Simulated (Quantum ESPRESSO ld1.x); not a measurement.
Q: The aim is the polonium ion Po+ in [Hg] 6p3. What will ld1.x (Quantum ESPRESSO 7.5) do with this input?

```
 &input
    zed=84.0,
    iswitch=1,
    rel=1,
    lsd=1,
    dft='PW',
    config='[Hg] 6p3',
    tr2=1e-30,
    prefix='ld1',
    max_out_wfc=37,
    file_charge='ld1.rho',
 /
```

A: Usable despite the warning. The threshold lies below the rounding noise, so the cycle runs to its limit and warns, but the energy differs from the sound run by less than 1e-5 hartree.

Output (excerpt):

```
     Program LD1 v.7.5 starts

     Message from routine scf:
     warning: convergence not achieved
     --------------------------- All-electron run ----------------------------

     scalar relativistic calculation

     atomic number is 84.00
     dft =PW   lsd =1 sic =0 latt =0  beta=0.20 tr2=1.0E-30
     Exchange-correlation= PW
                           (   1   4   0   0   0   0   0)
     mesh =2131 r(mesh) = 100.40211 a.u. xmin = -8.00 dx = 0.00800
     1 Ry =  13.60569312 eV, c = 137.03599908

     n l     nl                  e(Ry)          e(Ha)          e(eV)
     1 0     1S 1( 1.00)     -6852.0427     -3426.0214    -93226.7908
     2 0     2S 1( 1.00)     -1237.2700      -618.6350    -16833.9157
     2 1     2P 1( 3.00)     -1055.6028      -527.8014    -14362.2072
     3 0     3S 1( 1.00)      -300.7326      -150.3663     -4091.6752
     3 1     3P 1( 3.00)      -249.0373      -124.5187     -3388.3255
     4 0     4S 1( 1.00)       -70.3623       -35.1811      -957.3273
     4 1     4P 1( 3.00)       -53.4293       -26.7146      -726.9426
     3 2     3D 1( 5.00)      -197.9178       -98.9589     -2692.8094
     5 0     5S 1( 1.00)       -13.2788        -6.6394      -180.6669
     5 1     5P 1( 3.00)        -8.4392        -4.2196      -114.8212
     4 2     4D 1( 5.00)       -34.3435       -17.1718      -467.2672
     6 0     6S 1( 1.00)        -1.9023        -0.9511       -25.8818
     5 2     5D 1( 5.00)        -3.0836        -1.5418       -41.9545
     4 3     4F 1( 7.00)       -13.3763        -6.6882      -181.9944
     6 1     6P 1( 3.00)        -1.0192        -0.5096       -13.8675
     1 0     1S 2( 1.00)     -6852.0387     -3426.0193    -93226.7353
     2 0     2S 2( 1.00)     -1237.2681      -618.6341    -16833.8902
     2 1     2P 2( 3.00)     -1055.5999      -527.8000    -14362.1685
     3 0     3S 2( 1.00)      -300.7301      -150.3651     -4091.6417
     3 1     3P 2( 3.00)      -249.0346      -124.5173     -3388.2887
     4 0     4S 2( 1.00)       -70.3584       -35.1792      -957.2742
     4 1     4P 2( 3.00)       -53.4251       -26.7125      -726.8849
     3 2     3D 2( 5.00)      -197.9154       -98.9577     -2692.7759
     5 0     5S 2( 1.00)       -13.2680        -6.6340      -180.5209
     5 1     5P 2( 3.00)        -8.4267        -4.2133      -114.6510
     4 2     4D 2( 5.00)       -34.3388       -17.1694      -467.2035
     6 0     6S 2( 1.00)        -1.7882        -0.8941       -24.3297
     5 2     5D 2( 5.00)        -3.0540        -1.5270       -41.5518
     4 3     4F 2( 7.00)       -13.3712        -6.6856      -181.9246
     6 1     6P 2( 0.00)        -0.8908        -0.4454       -12.1203

     final scf error:  2.2E-18 reached in 201 iterations

     Etot =  -44361.408618 Ry,  -22180.704309 Ha, -603567.712163 eV
     Total magnetization:    3.00 Bohr mag.

     Ekin =   50511.092204 Ry,   25255.546102 Ha,  687238.419840 eV
     Encl = -111014.747021 Ry,  -55507.373510 Ha,-1510432.580094 eV
     Eh   =   16924.123488 Ry,    8462.061744 Ha,  230264.430553 eV
     Exc  =    -781.877290 Ry,    -390.938645 Ha,  -10637.982461 eV
```

Run on one thread of a shared host, so times are rough (Intel(R) Xeon(R) Processor @ 2.60GHz): 2 s of CPU time, 2.1 s wall, 201 iterations on 2131 mesh points.
